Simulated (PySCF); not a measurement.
Energy of Rn²⁺ (radon, charge +2) between two integer charges

The 6p beta orbital of [Xe] 4f14 5d10 6s2 6p4 is emptied in steps (occupation f), with all orbitals relaxed, ending at [Xe] 4f14 5d10 6s2 6p3. All numbers are calculated (PySCF 2.14, a scalar-relativistic core potential, in def2-SVP with the def2 core potential (60 electrons) (6s5p3d2f, 50 functions)). The exact energy is a straight line in f; departures are measured from the line between the end points of the same method.

```json
{"f": "1", "UHF (eV)": "0.000", "LDA (eV)": "0.000", "PBE (eV)": "0.000", "PBE0 (eV)": "0.000", "r2SCAN (eV)": "0.000", "LC-wPBE (eV)": "0.000", "BHandHLYP (eV)": "0.000", "wB97X (eV)": "0.000", "MN15 (eV)": "0.000", "BLYP (eV)": "0.000"}
{"f": "0.8", "UHF (eV)": "0.097", "LDA (eV)": "-0.745", "PBE (eV)": "-0.720", "PBE0 (eV)": "-0.518", "r2SCAN (eV)": "-0.658", "LC-wPBE (eV)": "-0.074", "BHandHLYP (eV)": "-0.344", "wB97X (eV)": "-0.183", "MN15 (eV)": "-0.411", "BLYP (eV)": "-0.742"}
{"f": "0.6", "UHF (eV)": "0.143", "LDA (eV)": "-1.117", "PBE (eV)": "-1.079", "PBE0 (eV)": "-0.775", "r2SCAN (eV)": "-0.973", "LC-wPBE (eV)": "-0.108", "BHandHLYP (eV)": "-0.519", "wB97X (eV)": "-0.286", "MN15 (eV)": "-0.617", "BLYP (eV)": "-1.115"}
{"f": "0.4", "UHF (eV)": "0.141", "LDA (eV)": "-1.117", "PBE (eV)": "-1.078", "PBE0 (eV)": "-0.773", "r2SCAN (eV)": "-0.953", "LC-wPBE (eV)": "-0.105", "BHandHLYP (eV)": "-0.523", "wB97X (eV)": "-0.298", "MN15 (eV)": "-0.617", "BLYP (eV)": "-1.118"}
{"f": "0.2", "UHF (eV)": "0.093", "LDA (eV)": "-0.744", "PBE (eV)": "-0.718", "PBE0 (eV)": "-0.514", "r2SCAN (eV)": "-0.617", "LC-wPBE (eV)": "-0.067", "BHandHLYP (eV)": "-0.353", "wB97X (eV)": "-0.205", "MN15 (eV)": "-0.407", "BLYP (eV)": "-0.747"}
{"f": "0", "UHF (eV)": "0.000", "LDA (eV)": "0.000", "PBE (eV)": "0.000", "PBE0 (eV)": "0.000", "r2SCAN (eV)": "0.000", "LC-wPBE (eV)": "0.000", "BHandHLYP (eV)": "0.000", "wB97X (eV)": "0.000", "MN15 (eV)": "0.000", "BLYP (eV)": "0.000"}
```

| method | E(f=0) − E(f=1) (eV) | −ε at f=1 (eV) | −ε at f=0.4 (eV) |
| --- | --- | --- | --- |
| UHF | 27.541 | 28.155 | 27.413 |
| LDA | 29.053 | 24.402 | 29.987 |
| PBE | 28.680 | 24.180 | 29.584 |
| PBE0 | 28.688 | 25.445 | 29.343 |
| r2SCAN | 28.620 | 24.462 | 29.532 |
| LC-wPBE | 28.765 | 28.292 | 28.871 |
| BHandHLYP | 28.716 | 26.577 | 29.126 |
| wB97X | 28.944 | 27.836 | 29.132 |
| MN15 | 28.706 | 26.138 | 29.231 |
| BLYP | 28.702 | 24.075 | 29.620 |

Orbital energy along the path (eV):

```csv
f,UHF,LDA,PBE,PBE0,r2SCAN,LC-wPBE,BHandHLYP,wB97X,MN15,BLYP
1,-28.155,-24.402,-24.180,-25.445,-24.462,-28.292,-26.577,-27.836,-26.138,-24.075
0.8,-27.897,-26.258,-25.983,-26.751,-26.191,-28.496,-27.417,-28.223,-27.163,-25.912
0.6,-27.650,-28.122,-27.786,-28.052,-27.892,-28.691,-28.264,-28.649,-28.191,-27.761
0.4,-27.413,-29.987,-29.584,-29.343,-29.532,-28.871,-29.126,-29.132,-29.231,-29.620
0.2,-27.187,-31.847,-31.375,-30.622,-31.045,-29.028,-30.015,-29.691,-30.272,-31.494
0,-26.969,-33.693,-33.159,-31.889,-32.283,-29.172,-30.957,-30.180,-31.151,-33.386
```

Reference removal energy between the ground levels: 29.4 ± 1 eV (semi-empirical (NIST evaluation); NIST Atomic Spectra Database, ionization energies). The calculation has no spin-orbit coupling. UHF lacks correlation.

Run times: 10 timed runs behind this took 0.36 to 11 s of wall time each (median 5.2 s), on one thread of Arm Neoverse V2. The hosts were shared, so the times are rough.
